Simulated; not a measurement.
A set of 12 reactions (ligand exchange), with CCSD(T)/CBS values in kJ/mol:

```tsv
reaction	ΔE
`[SiH3][O][Ge][Cl]` + `O[SiH2][SiH3]` → `[SiH3]O[SiH2][SiH3]` + `[OH][Ge][Cl]`	-8.9
`CSSB(O)O` + `FC(F)(F)S` → `OB(O)SC(F)(F)F` + `CSS`	9.9
`O[SiH](F)[SeH]` + `CN[SiH2]O` → `CN([SiH2]O)[SiH](O)F` + H₂Se	-13.2
`N[SiH2][SiH2]F` + `C#CNC` → `C#CN(C)[SiH2]F` + `N[SiH3]`	-86.6
`C/C([SiH3])=C\N` + `OB(Cl)CF` → `FCB(Cl)O[SiH3]` + `C/C=C/N`	-88.1
`C[CH2][In]([F])[Cl]` + `O=C/C=C\O` → `[F][In-]1([Cl])[O]C=CC=[O+]1` + `CC`	-143.6
`[CH3][InH]/[CH]=C\F` + `O[SiH3]` → `[CH3][InH][O][SiH3]` + `C=CF`	-69.5
`OBB[SiH3]` + `OCS` → `[SiH3]BOCS` + `BO`	-164.8
`F[Si]1([GeH3])CO1` + `NBS` → `NB[S][GeH3]` + `F[SiH]1CO1`	-27.4
`O[SiH2][Ga]1[CH2][S]1` + `OCO` → `OCO[SiH2]O` + `[CH2]1[S][GaH]1`	-82.0
`O[Si](F)(Cl)Br` + `O[SiH3]` → `O[Si](F)(Cl)O[SiH3]` + HBr	-44.3
`O[SiH](O)N[SiH](Cl)Cl` + `N[SiH](F)F` → `F[SiH](F)N[SiH](Cl)Cl` + `N[SiH](O)O`	6.3
```

Gas-phase electronic energies from the program, PBE0-D4/def2-TZVP geometries. CCSD(T)/CBS is the MP2 limit (def2-TZVPP, def2-QZVPP) plus CCSD(T) − MP2 in def2-TZVPP, frozen cores. This one scheme is used for every species. Double bonds are as drawn, so ΔE can hold a change between cis and trans. DFT in def2-TZVPP. B3LYP here is the variant with VWN-RPA as its local correlation; programs differ in this. Elements past krypton have def2 core potentials. For Br, Ga, Ge, In, Se outer-core shells are correlated without core-valence functions, which leaves a few kJ/mol of doubt a bond. Scalar relativity is left out up to krypton. One conformer a species, not always the lowest.

Question: Give the mean, mean absolute and largest difference (level minus CCSD(T)/CBS, kJ/mol) for: PBE-D4, PBE0-D4, B3LYP-D4, ωB97X-V, B2PLYP, r2SCAN, B3LYP, HF/def2-TZVPP, CCSD/def2-TZVPP, CCSD(T)/def2-TZVPP, MP2/def2-QZVPP, SCS-MP2/def2-QZVPP, HF/CBS(def2), MP2/CBS(def2). (Best estimate.)

Answer: Computed: 
```json
{"level": "PBE-D4", "mean": "11.9", "mean absolute": "12.0", "largest": "31.4"}
{"level": "PBE0-D4", "mean": "7.8", "mean absolute": "8.0", "largest": "17.2"}
{"level": "B3LYP-D4", "mean": "0.7", "mean absolute": "2.6", "largest": "9.6"}
{"level": "ωB97X-V", "mean": "0.5", "mean absolute": "2.5", "largest": "-8.1"}
{"level": "B2PLYP", "mean": "-0.4", "mean absolute": "2.4", "largest": "7.8"}
{"level": "r2SCAN", "mean": "3.4", "mean absolute": "3.7", "largest": "9.8"}
{"level": "B3LYP", "mean": "2.7", "mean absolute": "4.3", "largest": "16.6"}
{"level": "HF/def2-TZVPP", "mean": "-11.0", "mean absolute": "11.6", "largest": "-36.5"}
{"level": "CCSD/def2-TZVPP", "mean": "-2.3", "mean absolute": "3.0", "largest": "-8.7"}
{"level": "CCSD(T)/def2-TZVPP", "mean": "-1.2", "mean absolute": "3.0", "largest": "-5.9"}
{"level": "MP2/def2-QZVPP", "mean": "-1.0", "mean absolute": "4.5", "largest": "-11.1"}
{"level": "SCS-MP2/def2-QZVPP", "mean": "-3.5", "mean absolute": "3.7", "largest": "-10.0"}
{"level": "HF/CBS(def2)", "mean": "-12.2", "mean absolute": "12.5", "largest": "-37.9"}
{"level": "MP2/CBS(def2)", "mean": "-0.2", "mean absolute": "4.3", "largest": "-9.7"}
```

The largest T1 diagnostic in the set is 0.018, for `O=C/C=C\O` (customary mark 0.02).

CCSD(T)/CBS is a level of theory with its own doubt, and the functionals carry their triple-zeta basis error, so these figures describe this set and don't rank the functionals.

Wall times of runs on species here (2 to 15 atoms): PBE-D4/def2-TZVPP single point (47 runs), 0.55 to 9.5 s each on 2 to 4 threads, plus one NVIDIA H100 GPU for 6 of the runs; B3LYP-D4/def2-TZVPP single point (47 runs), 0.55 to 9 s each on 2 to 4 threads, plus one NVIDIA H100 GPU for 6 of the runs; wB97X-V/def2-TZVPP single point (47 runs), 1.1 to 13 s each on 2 to 4 threads, plus one NVIDIA H100 GPU for 6 of the runs; MP2/def2-QZVPP single point (38 runs), 2.7 to 34 s each on 2 to 4 threads, plus one NVIDIA H100 GPU for 7 of the runs; CCSD(T)/def2-TZVPP single point (47 runs), 0.89 s to 5.8 min each on 2 to 4 threads, plus one NVIDIA H100 GPU for 10 of the runs; PBE0-D4/def2-TZVP vibrational analysis (35 runs), 3.5 s to 4 min each on 2 to 4 threads, plus one NVIDIA H100 GPU for 2 of the runs. They ran on various AMD EPYC, Arm Neoverse and Intel Xeon processors (where recorded). Some hosts and some GPUs were shared, so the times are rough. The program was a development build.
